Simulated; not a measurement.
Reactions of CH8BNOSi, SMILES `BN[SiH2]OC`.

Isolated molecules relaxed with PBE0-D4/def2-TZVP; ΔE leaves out vibrations. CCSD(T)/CBS is the MP2 limit (def2-TZVPP, def2-QZVPP) plus CCSD(T) − MP2 in def2-TZVPP, frozen cores. This one scheme is used for every species. Functionals use def2-TZVPP. B3LYP here is the variant with VWN-RPA as its local correlation; programs differ in this. Each species was taken in one conformer, which may not be the lowest.

```json
{"reaction": "`BN[SiH2]OC` + `CCNC(C)(C)C` → `BN(CC)C(C)(C)C` + `CO[SiH2]N`", "CCSD(T)/CBS(def2) (kJ/mol)": "-21"}
{"reaction": "`BN[SiH2]OC` + `BNCC` → `BN(B)CC` + `CO[SiH2]N`", "CCSD(T)/CBS(def2) (kJ/mol)": "33"}
{"reaction": "`BN[SiH2]OC` + `C=N` → `BN=C` + `CO[SiH2]N`", "CCSD(T)/CBS(def2) (kJ/mol)": "16"}
{"reaction": "`BN[SiH2]OC` + CH₃SH → `CO[SiH2]SC` + `BN`", "CCSD(T)/CBS(def2) (kJ/mol)": "-17"}
{"reaction": "`BN[SiH2]OC` + `[SiH3]S` → `CO[SiH2]S[SiH3]` + `BN`", "CCSD(T)/CBS(def2) (kJ/mol)": "-23"}
{"reaction": "`BN[SiH2]OC` + `O[SiH2][SiH]([SiH3])Cl` → `B[SiH]([SiH3])Cl` + `CO[SiH2]N[SiH2]O`", "CCSD(T)/CBS(def2) (kJ/mol)": "?"}
{"reaction": "`BN[SiH2]OC` + H₂S → `CO[SiH2]S` + `BN`", "CCSD(T)/CBS(def2) (kJ/mol)": "?"}
{"reaction": "`BN[SiH2]OC` + `CCN[SiH3]` → `BN([SiH3])CC` + `CO[SiH2]N`", "CCSD(T)/CBS(def2) (kJ/mol)": "-14"}
{"reaction": "`BN[SiH2]OC` + `O[SiH2]S` → `CO[SiH2]S[SiH2]O` + `BN`", "CCSD(T)/CBS(def2) (kJ/mol)": "-29"}
{"reaction": "`BN[SiH2]OC` + `F[SiH]1CC1` → `B[C@@H]1C[Si@@H]1F` + `CO[SiH2]N`", "CCSD(T)/CBS(def2) (kJ/mol)": "?"}
```

(1) Fill in the missing values. (Best estimate.)

Largest T1 diagnostic: 0.016, for `BN=C`.

Results:

(1) Computed: `BN[SiH2]OC` + `O[SiH2][SiH]([SiH3])Cl` → `B[SiH]([SiH3])Cl` + `CO[SiH2]N[SiH2]O`: +72.1 kJ/mol; `BN[SiH2]OC` + H₂S → `CO[SiH2]S` + `BN`: -7.4 kJ/mol; `BN[SiH2]OC` + `F[SiH]1CC1` → `B[C@@H]1C[Si@@H]1F` + `CO[SiH2]N`: +79.5 kJ/mol.

Wall times of runs on species here (3 to 24 atoms): PBE0-D4/def2-TZVPP single point (24 runs), 0.25 to 12 s each on 2 to 4 threads, plus one NVIDIA H100 GPU for 5 of the runs; PBE0-D4/def2-TZVP vibrational analysis (16 runs), 2.9 s to 7.2 min each on 2 to 4 threads, plus one NVIDIA H100 GPU for 2 of the runs. They ran on various AMD EPYC, Arm Neoverse and Intel Xeon processors (where recorded). Some hosts and some GPUs were shared with other jobs. The program was a development build.
